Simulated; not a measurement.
The inner images of a band of CHClFSi (5 atoms, charge -1, multiplicity 1) are given out of order.

Method: RKS PBE0/def2-SVP.

Initial state:

```xyz
5
Properties=species:S:1:pos:R:3
C -0.595 -0.113 1.271
Si 0.073 0.032 -0.271
F 1.520 -0.051 -1.099
Cl -1.161 0.482 -1.948
H 0.164 -0.350 2.047
```

Final state:

```xyz
5
Properties=species:S:1:pos:R:3
C 0.284 -0.266 1.409
Si 0.183 0.013 -0.252
F 1.503 -0.025 -1.246
Cl -1.264 0.476 -1.818
H -0.706 -0.198 1.908
```

Task: Put them in order from the first end to the last, with their energies above the first end.
A.
```xyz
5
Properties=species:S:1:pos:R:3
C 0.014 -0.353 1.269
Si 0.150 0.148 -0.285
F 1.439 -0.217 -1.261
Cl -1.162 0.592 -1.963
H -0.440 -0.170 2.240
```
B.
```xyz
5
Properties=species:S:1:pos:R:3
C -0.204 -0.306 1.219
Si 0.178 0.162 -0.290
F 1.447 -0.236 -1.288
Cl -1.154 0.580 -1.938
H -0.268 -0.201 2.296
```
C.
```xyz
5
Properties=species:S:1:pos:R:3
C 0.199 -0.326 1.347
Si 0.136 0.082 -0.271
F 1.459 -0.127 -1.239
Cl -1.202 0.554 -1.934
H -0.592 -0.183 2.098
```
D.
```xyz
5
Properties=species:S:1:pos:R:3
C -0.380 -0.231 1.210
Si 0.176 0.137 -0.288
F 1.493 -0.146 -1.272
Cl -1.165 0.503 -1.919
H -0.124 -0.264 2.268
```
E.
```xyz
5
Properties=species:S:1:pos:R:3
C -0.519 -0.157 1.232
Si 0.144 0.082 -0.281
F 1.521 -0.077 -1.214
Cl -1.169 0.475 -1.913
H 0.023 -0.323 2.176
```

Result: E (+0.044 eV), D (+0.174 eV), B (+0.258 eV), A (+0.149 eV), C (-0.015 eV).

The run took 2.1 min on 1 thread of Arm Neoverse V2 (shared host), peak memory 0.12 GiB.
